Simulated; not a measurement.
U IV, 89 electrons, occupied as [Rn] 5f3 (the NIST ground configuration).

All-electron calculation, scalar-relativistic Kohn-Sham, BLYP, spin-unpolarised, spherical densities, finite nucleus; Fermi nuclear charge, rms radius 5.8571 fm. Program: a radial shooting solver on a logarithmic mesh with Libxc functionals.

Energy parts (hartree):
total: -27961.2931
kinetic: 32837.9019
electron-nucleus: -70661.5985
Hartree: 10334.6426
exchange-correlation: -472.2391

Orbitals (lengths in bohr, moments of r in powers of bohr; r(90%) holds 90 % of the orbital's charge):
| orbital | occ. | eigenvalue (hartree) | <1/r> | r(90%) |
|---|---|---|---|---|
| 1s | 2 | -4261.155 | 122.5 | 0.0253 |
| 2s | 2 | -797.5267 | 28.89 | 0.0896 |
| 2p | 6 | -663.2704 | 24.15 | 0.0874 |
| 3s | 2 | -201.9894 | 10.65 | 0.217 |
| 3p | 6 | -164.6953 | 9.320 | 0.228 |
| 3d | 10 | -132.2053 | 8.648 | 0.214 |
| 4s | 2 | -52.07605 | 4.650 | 0.458 |
| 4p | 6 | -39.88567 | 4.092 | 0.498 |
| 4d | 10 | -27.57545 | 3.697 | 0.530 |
| 4f | 14 | -14.52565 | 3.353 | 0.550 |
| 5s | 2 | -12.20987 | 2.096 | 0.941 |
| 5p | 6 | -8.43906 | 1.808 | 1.07 |
| 5d | 10 | -4.46122 | 1.498 | 1.29 |
| 5f | 3 | -0.93800 | 0.9361 | 2.28 |
| 6s | 2 | -2.57971 | 0.8982 | 2.08 |
| 6p | 6 | -1.66520 | 0.7216 | 2.56 |

The highest occupied level is 5f at -25.524 eV. For comparison, the ionisation energy in NIST's Atomic Spectra Database is 37 eV (measured). In exact Kohn-Sham theory the highest level is minus the ionisation energy, but local and semilocal functionals leave it too shallow, through self-interaction and a potential that decays too fast; potentials with the right tail come closer.

Beside tabulated values, note that spin-unpolarised runs miss the spin-polarisation part of the exchange energy of open shells, and scalar-relativistic runs lack spin-orbit coupling.

Timing: the run behind this took 0.18 s of wall time on one thread (processor not recorded).
